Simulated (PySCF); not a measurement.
CN, charge -1, singlet, at a GFN2-xTB geometry (a state made from the parent by changing its charge). Base run: MP2/pcseg-1 (PySCF).

PySCF was given this input:
```python
from pyscf import gto, scf, mp

mol = gto.M(
    atom='''
C    -0.000000   -0.000000   -0.646241
N     0.000000    0.000000    0.553921
''',
    basis='pcseg-1',
    charge=-1,
    spin=0,
    verbose=3,
)

mf = scf.RHF(mol)
mf.kernel()

pt = mp.MP2(mf, frozen=2)
pt.kernel()
print('E(MP2) = %.10f' % pt.e_tot)
```

Each row names what was changed in the base input (with any setting that the change needs).

```tsv
change	basis functions	E (Eh)	MP2 correlation (Eh)	SCF-reference HOMO (eV)	SCF-reference HOMO-LUMO gap (eV)
base	28	-92.55556	-0.28071	-4.52	17.29
basis = STO-3G	10	-91.07862	-0.14477	1.30	20.43
basis = 6-31G	18	-92.44181	-0.20380	-4.17	17.76
basis = cc-pVDZ	28	-92.57425	-0.27878	-4.11	17.68
basis = 6-31G*	28	-92.55825	-0.27694	-3.97	17.86
basis = def2-SV(P)	28	-92.49528	-0.27948	-4.40	17.71
basis = 6-311G**	36	-92.61103	-0.29627	-4.40	17.46
basis = aug-pcseg-1	46	-92.58914	-0.29912	-5.11	10.95
basis = aug-cc-pVDZ	46	-92.62062	-0.29927	-5.10	11.48
basis = pcseg-2	60	-92.67310	-0.34013	-4.98	15.77
basis = def2-TZVPP	62	-92.68276	-0.34495	-4.89	16.39
basis = def2-TZVP	62	-92.68276	-0.34495	-4.89	16.39
basis = def2-QZVPP	114	-92.71128	-0.36863	-4.99	14.99
```

Totals compare only among sets that treat the same electrons; sets with core potentials leave the core out.
